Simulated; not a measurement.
# Worked example: CHClF2 + BF2 → CHF2 + BClF2

Species: CHClF2 (difluorochloromethane) `FC(F)Cl`, singlet; BF2 `F[B]F`, doublet; CHF2 (difluoromethyl radical) `F[CH]F`, doublet; BClF2 (chlorodifluoroborane) `FB(F)Cl`, singlet. A radical takes Cl: the energy is the difference in strength between the C–Cl bond broken and the B–Cl bond made.

Shapes, held fixed at every level: PBE0-D4/def2-TZVP. Programs: an electronic-structure code. The zero-point and thermal change to 298 K, harmonic and unscaled (PBE0-D4/def2-TZVP), is -1.3 kJ/mol.

At CCSD(T)/CBS estimate; 1 Eh = 2625.50 kJ/mol:

```
species  energy (Eh)
 CHClF2  -698.003485
    BF2  -224.411243
   CHF2  -238.151885
  BClF2  -684.319260
```

Q: Work out ΔH(298 K) of the reaction at this level.

A: 
1. Products less reactants: (-238.151885) + (-684.319260) − [(-698.003485) + (-224.411243)] = -0.056417 Eh = -148.1 kJ/mol.
2. With the thermal change: -148.1 + (-1.3) = -149.4 kJ/mol.

Other levels give -169.7 (CCSD(T)/def2-SVP) to -147.4 kJ/mol (MP2/def2-TZVPP). No measured value is set beside it here. Open shells run unrestricted. The CBS estimate extrapolates MP2 from def2-TZVPP and def2-QZVPP and adds CCSD(T) − MP2 in the triple-zeta set, cores frozen.

Cost: 24 of the runs behind this (inputs of 3 to 5 atoms) took 0.55 to 50 s of wall time each (median 4.7 s), on 2 threads (processor not recorded). For example: CCSD(T)/def2-SVP single point (4 runs), 0.55 to 1.4 s each; PBE0-D4/def2-TZVP vibrational analysis (4 runs), 7 to 50 s each. Each time covers all that its run computed. The program was a development build.
